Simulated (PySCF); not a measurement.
Input of a run (PBE0-D3(BJ)/def2-SVP geometry optimisation, gas phase, def2 core potentials past Kr (PySCF 2.14.0)), started from GFN2-xTB:
```
{"job": {"xc": "PBE0", "basis": "def2-SVP", "d3": "d3bj", "grid": 1, "maxiter": 30, "shake": 0.03, "kind": "geom"}, "charge": 0, "multiplicity": 1}
Pt     0.327810    -0.224190    -0.670270
C     -0.720770    -0.392360     1.313220
C     -0.325680     0.991810     1.439490
C      1.203000     1.026110     1.323290
C      1.541270    -0.363590     1.073640
C      0.432050    -1.192960     1.272590
H     -1.680550    -0.720250     1.529200
H     -0.865010     1.845900     1.675430
H      1.749570     1.887410     1.486200
H      2.580420    -0.651980     1.150510
H      0.440380    -2.292850     1.376770
Br     2.016820     0.138970    -2.312980
P     -1.374520    -0.015060    -2.297890
H     -0.958630     0.337210    -3.522950
H     -2.416900     0.740890    -2.161160
H     -1.983590    -1.148980    -2.608660
```

Output (energies in Eh, forces in Eh/bohr):
```
step   0  E = -3228.98093588  max force = 0.139658
step   1  E = -3229.02980360  max force = 0.018952
step   2  E = -3229.03399691  max force = 0.009216
step   3  E = -3229.03662124  max force = 0.008106
step   4  E = -3229.03707597  max force = 0.003105
step   5  E = -3229.03724466  max force = 0.002881
step   6  E = -3229.03722733  max force = 0.003869
step   7  E = -3229.03732514  max force = 0.001895
step   8  E = -3229.03737628  max force = 0.001350
step   9  E = -3229.03739353  max force = 0.001150
step  10  E = -3229.03741618  max force = 0.000919
step  11  E = -3229.03742611  max force = 0.000868
step  12  E = -3229.03742968  max force = 0.001117
step  13  E = -3229.03743635  max force = 0.000771
step  14  E = -3229.03744232  max force = 0.000320
optimisation converged
```

**Question.** Summarise the run.

**Answer.** The energy falls by 35.5 kcal/mol over 15 energy and gradient evaluations, the largest force component goes from 0.1397 to 3.2e-04 Eh/bohr, and the atoms move by 0.118 Å rms after alignment. The bond that changes most is C3–C4 (both ends carbon bonded to 2 C, Pt and H), which shortens by 0.160 Å. Bonds longer at the end by more than 0.005 Å: 16 of 20; shorter: 4. Among the angles that change most is Pt1–C4–H9, from 136.5° to 125.9°. Among the dihedrals that turn most is Pt1–C2–C3–H8, from 129° to 115°. The energy rose by more than 1e-6 Eh at step 6. The first step brought 86 % of the lowering.

**Question.** What are the final bond lengths?

**Answer.** Pt1–C2 2.230 Å, Pt1–C3 2.605 Å, Pt1–C4 2.609 Å, Pt1–C5 2.274 Å, Pt1–C6 2.218 Å, Pt1–Br12 2.454 Å, Pt1–P13 2.217 Å, C2–C3 1.465 Å, C2–C6 1.432 Å, C2–H7 1.090 Å, C3–C4 1.374 Å, C3–H8 1.089 Å, C4–C5 1.465 Å, C4–H9 1.089 Å, C5–C6 1.417 Å, C5–H10 1.090 Å, C6–H11 1.089 Å, P13–H14 1.416 Å, P13–H15 1.420 Å, P13–H16 1.419 Å. Numbering counts from 1 in the input's order; the species is `[PH3]->[Pt+]1234([Br])<-[cH]5[cH]->1[cH]->2[cH-]->3[cH]->45` (PtCpBr(PH3)).

The run used 192 basis functions and 116 SCF cycles in all.

PBE0-D3(BJ)/def2-SVP frequencies: not computed here.

Run time: the PBE0-D3(BJ)/def2-SVP geometry optimisation behind this (16 atoms in its input) took 6 min on one thread of Arm Neoverse V2, with a peak memory of 0.92 GiB. The host was shared with other jobs.
